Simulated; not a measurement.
Saddle point of C5H12Ga, doublet (C₃H₉Ga ([CH3][Ga]([CH3])[CH3]) + C₂H₃ ([CH][CH2]) → C₃H₈Ga ([CH2][Ga]([CH3])[CH3]) + C₂H₄ (C=C); bonds formed: H1–C6; bonds broken: H1–C2), PBE0-D4/def2-TZVP structure:

H1  (1.446, -0.736, -0.486)
C2  (1.638, 0.191, 0.329)
Ga3  (-0.150, 0.958, 0.575)
C4  (-1.356, 0.178, 1.931)
C5  (-0.772, 2.422, -0.593)
C6  (1.192, -1.849, -1.382)
C7  (0.033, -2.432, -1.196)
H8  (2.079, -0.323, 1.184)
H9  (2.381, 0.812, -0.173)
H10  (-1.064, -0.838, 2.207)
H11  (-2.395, 0.169, 1.593)
H12  (-1.321, 0.787, 2.841)
H13  (-1.390, 2.002, -1.394)
H14  (0.054, 2.961, -1.061)
H15  (-1.395, 3.134, -0.047)
H16  (1.972, -2.054, -2.106)
H17  (-0.302, -3.267, -1.811)
H18  (-0.650, -2.114, -0.411)
(Å)

Energies are electronic, without zero-point energy. Barriers and step energies count from the start structure reached by relaxing down the imaginary mode; all methods use the PBE0-D4 structures, on which another method's saddle can fall below an end. Basis: def2-TZVPP, with def2-QZVPP for the basis limit; cores frozen in the correlated methods; orbitals are unrestricted. Filled d shells of the heavier atoms are correlated. The def2 sets are not built for correlating such inner shells, so the correlated values are less sure here. B3LYP uses VWN-RPA correlation. Extrapolation: Hartree–Fock as exp(−7.88 √X), correlation as X^−2.97.

| method | barrier (kcal/mol) | step energy (kcal/mol) |
| --- | --- | --- |
| SPW92 | 5.48 | -8.01 |
| PBE-D4 | 8.24 | -9.80 |
| BLYP-D4 | 8.57 | -10.93 |
| r2SCAN-D4 | 12.11 | -10.41 |
| B97M-V | ? | -11.24 |
| PBE0-D4 | 11.75 | -10.91 |
| B3LYP-D4 | 11.07 | -11.70 |
| r2SCAN0-D4 | 14.28 | -11.06 |
| BHLYP-D4 | 15.15 | -12.93 |
| CAM-B3LYP-D4 | 12.37 | -11.78 |
| wB97X-V | ? | -11.67 |
| wB97M-V | 14.78 | -11.46 |
| B2PLYP | 11.86 | -11.71 |
| PBE-QIDH | 14.58 | -11.75 |
| RPA on PBE | 14.28 | -12.59 |
| HF | ? | -12.94 |
| MP2 | 17.45 | -14.99 |
| CCSD | 16.20 | -12.37 |
| CCSD(T) | 15.18 | -11.96 |

Task: Fill in the withheld barriers. (Judge from chemistry; the value comes from the calculation.)

Result: By the calculation: HF 21.27; wB97X-V 13.38; B97M-V 12.11 kcal/mol. Each is the energy of the saddle less that of the start structure, by the same method.

For comparison, the barrier by CCSD(T) at an estimated basis limit (MP2 extrapolated from triple and quadruple zeta, plus CCSD(T) − MP2 in triple zeta) is 14.39 kcal/mol.

No T1 diagnostic of these runs exceeds 0.024. ⟨S²⟩ of the unrestricted Hartree–Fock references: 0.78 to 0.96 (a pure state has 0.75). The unrestricted reference is spin-contaminated, which hurts MP2 most.

Labels in which every atom is bracketed show which atoms are joined, not bond orders.

For scale, one of the runs: CCSD(T)/def2-TZVPP, 371 basis functions, launched by `dft run in.yaml --threads 4 --pin off --events-out ev --progress --plain --max-ram 63488MiB --backend cuda --devices 0, --max-vram 37GiB`. Hardware: 4 CPU threads of an AMD EPYC 7R13 and a share of one NVIDIA H100, shared host. Wall time 49 s; peak host memory 2.6 GiB.
